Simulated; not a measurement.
Values are calculated unless marked as measured or tabulated.
All-electron atom: the tantalum ion Ta2+ in [Kr] 4d10 4f14 5s2 5p5.75 5d3 6s0.25 (fractional occupations, a model configuration). Code: a radial shooting solver on a logarithmic mesh with Libxc functionals. Model: Dirac Kohn-Sham, LDA (Slater exchange, Perdew-Wang correlation), spin-unpolarised, spherical densities, finite nucleus; open shells fill j = l - 1/2 first; Fermi nuclear charge, rms radius 5.3507 fm.

Normalised radial functions P(r) = r R(r) (large component), r in bohr:

| r | 5p1/2 | 5d3/2 | 6p1/2 |
|---|---|---|---|
| 0.001477 | 0.0088 | 0.0000 | 0.0030 |
| 0.00233 | 0.0149 | 0.0001 | 0.0051 |
| 0.003706 | 0.0263 | 0.0002 | 0.0089 |
| 0.005847 | 0.0469 | 0.0007 | 0.0160 |
| 0.0093 | 0.0842 | 0.0022 | 0.0287 |
| 0.01467 | 0.1431 | 0.0067 | 0.0487 |
| 0.02334 | 0.2188 | 0.0201 | 0.0745 |
| 0.03711 | 0.2592 | 0.0546 | 0.0882 |
| 0.05856 | 0.1516 | 0.1231 | 0.0514 |
| 0.09313 | -0.1665 | 0.2083 | -0.0570 |
| 0.1469 | -0.3663 | 0.1902 | -0.1241 |
| 0.2337 | 0.0737 | -0.0692 | 0.0275 |
| 0.3687 | 0.5480 | -0.3333 | 0.1836 |
| 0.5864 | -0.1247 | -0.1032 | -0.0614 |
| 0.9252 | -0.9960 | 0.4712 | -0.3100 |
| 1.471 | -0.8091 | 0.7734 | 0.0018 |
| 2.322 | -0.2412 | 0.5950 | 0.5246 |
| 3.692 | -0.0214 | 0.2328 | 0.5674 |
| 5.825 | -0.0003 | 0.0353 | 0.1996 |
| 9.265 | 0.0000 | 0.0011 | 0.0167 |

5p1/2: eigenvalue -62.480 eV, 3 radial nodes at r = 0.0750, 0.223, 0.556 bohr, <r> = 1.22 bohr, 90 % of the charge inside 1.78 bohr. 5d3/2: eigenvalue -19.636 eV, 2 radial nodes at r = 0.213, 0.640 bohr, <r> = 1.93 bohr, 90 % of the charge inside 2.99 bohr. 6p1/2 (empty): eigenvalue -13.706 eV, 4 radial nodes at r = 0.0749, 0.221, 0.544, 1.47 bohr, <r> = 3.38 bohr, 90 % of the charge inside 4.87 bohr.

The run behind this needed 0.19 s of wall time on one thread of Arm Neoverse V2. The host was shared, so the time is rough.
